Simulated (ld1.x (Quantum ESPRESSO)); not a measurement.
**Transferability test, TM potential for Lr (Z = 103)**

lawrencium (Lr), norm-conserving Troullier–Martins (Kleinman–Bylander form), made with ld1.x (Quantum ESPRESSO) 7.5 (PBEsol, scalar-relativistic). Core [Xe] 4f14 5d10 5f14, reference 6s2 6p6 6d2 7s1 7p0. Waves: 6s (bound): rc 1.15 bohr; 6p (bound): rc 1.45 bohr; 6d (bound): rc 3.50 bohr. Local part: the d channel. Core correction: Bessel-smoothed model core inside 0.95 bohr.

Occupied shells without a wave of their own: 7s. They enter only through the test configuration that unscreens the potential, and ld1.x also counts them in the model core charge.

Energies are relative to the spin-unpolarised reference configuration 6s2 6p6 6d2 7s1 7p0; without spin polarisation the order of configurations can differ from experiment. The frozen-core shift is the all-electron ΔE with the core orbitals held at their reference shape minus the fully relaxed ΔE.

ld1.x takes every shell without a wave as core, so the model core holds the 7s electrons as well and exchange and correlation see them twice. This cancels in the reference configuration, but the file is broken for other ones, and its errors say nothing about a proper core correction.

```
valence configuration  charge  ΔE all-electron (eV)  error AE − PS (meV)  frozen-core shift (meV)
  6s2 6p6 6d1 7s2 7p0       0                -3.914                 +677                     -4.1
  6s2 6p6 6d1 7s1 7p0      +1                 4.106                  -73                      +10
  6s2 6p6 6d1 7s0 7p0      +2                18.262                -1529                      +64
  6s2 6p5 6d1 7s2 7p0      +1                30.893                 +817                     +381
  6s2 6p6 6d1 7s0 7p2       0                 5.040                 -929                      +27
  6s2 6p6 6d0 7s2 7p1       0                -3.266                 +809                      +18
  6s2 6p6 6d1 7s1 7p1       0                 0.400                 +2.8                     +6.1
```

Levels in the configuration 6s2 6p6 6d1 7s0 7p0:

| level | all-electron (eV) | pseudo (eV) |
| --- | --- | --- |
| 6s | -86.099 | -87.276 |
| 6p | -44.778 | -45.739 |
| 6d | -14.486 | -15.195 |

A variational frozen-core shift is positive and of second order in the change. This column holds negative values, so the frozen-core run of ld1.x carries numerical noise or an error of first order here, and the column gives no more than the rough size of the effect.

The potential misses its own reference levels by up to 0.7 eV.

The calculation behind this needed 3.8 s (wall time) on one thread (processor not recorded).
